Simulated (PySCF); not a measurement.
## Si2AsPH8

Si2AsPH8 is a small molecule, neutral, singlet. The structure, one conformer, was relaxed in the gas phase by PBE0-D3(BJ)/def2-SVP. No frequency run checks that it is a minimum.

SMILES: [SiH3][As]([SiH3])P

```tsv
atom	x (Å)	y (Å)	z (Å)
Si1	0.264	-1.885	0.181
As2	0.486	0.315	1.036
Si3	-1.630	0.967	0.187
P4	1.640	1.084	-0.873
H5	-0.195	-1.903	-1.242
H6	-0.720	-2.620	1.032
H7	1.593	-2.563	0.274
H8	-1.826	0.555	-1.237
H9	-2.686	0.342	1.039
H10	-1.738	2.454	0.285
H11	2.922	0.703	-0.365
H12	1.769	2.417	-0.372
```

Shieldings: GIAO PBE0/pcSseg-2. Shifts are against computed references at the same level: H TMS (σ 31.24 ppm), Si TMS (σ 341.3 ppm). Core levels by delta-SCF with SCAN, pcX-2 on the ionised atom and pcseg-1 elsewhere, spin-free X2C (2p3/2 is the spin-free 2p value less a third of a first-order spin-orbit splitting); from the vacuum level, for chosen atoms.

(1) Give the NMR and core-level values of the distinct atoms.

(2) By CAM-B3LYP/def2-SVPD (TDDFT singlets, Tamm-Dancoff triplets, ionisation by delta-SCF), where does absorption start, and what does vertical ionisation take?

Answers

(1) 
| atoms | bonded to | σ (ppm) | δ (ppm) | core level (eV) |
| --- | --- | --- | --- | --- |
| Si1 Si3 | 1 As + 3 H | 404.5 | -63.2 | 2p3/2 106.62 |
| As2 | 1 P + 2 Si | 1941.9 | - | - |
| P4 | 1 As + 2 H | 512.1 | - | 2p3/2 136.35 |
| H5 H6 H7 | 1 Si | 27.09 | 4.15 | - |
| H8 H9 H10 | 1 Si | 27.09 | 4.15 | - |
| H11 H12 | 1 P | 28.40 | 2.84 | - |

Values are those of this one static structure, with the three H of a rotating XH3 group averaged; atoms that internal rotation interchanges would show their mean in an NMR spectrum.

(2) The lowest singlet lies at 5.08 eV (f 0.093), the lowest triplet at 4.11 eV; vertical ionisation takes 8.65 eV.

Shieldings and excitations lack spin-orbit coupling, which matters at and next to atoms heavier than Zn.

Run times: 3 timed runs behind this (inputs of 12 atoms) needed 9.1 to 36 s of wall time each, on one thread of Intel Xeon 6975P-C. For example: TDDFT CAM-B3LYP/def2-SVPD, 27 s; PBE0/pcSseg-2 NMR shielding, 36 s. This isn't a like-for-like benchmark. The hosts were shared with other jobs.
